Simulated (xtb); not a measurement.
xtb input:

```bash
xtb mol.xyz --gfn 1 --sp --chrg 0 --uhf 1
```
mol.xyz:
```
17

C     -1.98288766     0.98117133     0.68826476
C     -0.90202812    -0.09139298     0.54358122
C     -1.49109793    -1.37583751    -0.07774596
C      0.26697941     0.41210505    -0.23211992
C      1.54914016    -0.32291454    -0.28102756
O      2.60393628     0.58720319    -0.59563491
H     -2.37274956     1.26721978    -0.29203707
H     -1.58573918     1.87787162     1.16627898
H     -2.81971991     0.61661891     1.28700740
H     -0.54950916    -0.36179358     1.54909670
H     -2.32160163    -1.74919410     0.52602086
H     -1.86412953    -1.17674787    -1.08498130
H     -0.74227335    -2.16663381    -0.14578450
H      0.14635120     1.24154718    -0.91939504
H      1.73278148    -0.82129651     0.68308003
H      1.51095113    -1.12252911    -1.04308614
H      3.39351311     0.07852404    -0.80683588
```

Task: Predict the final energy.

Result: -21.13157 Eh (GFN1-xTB).
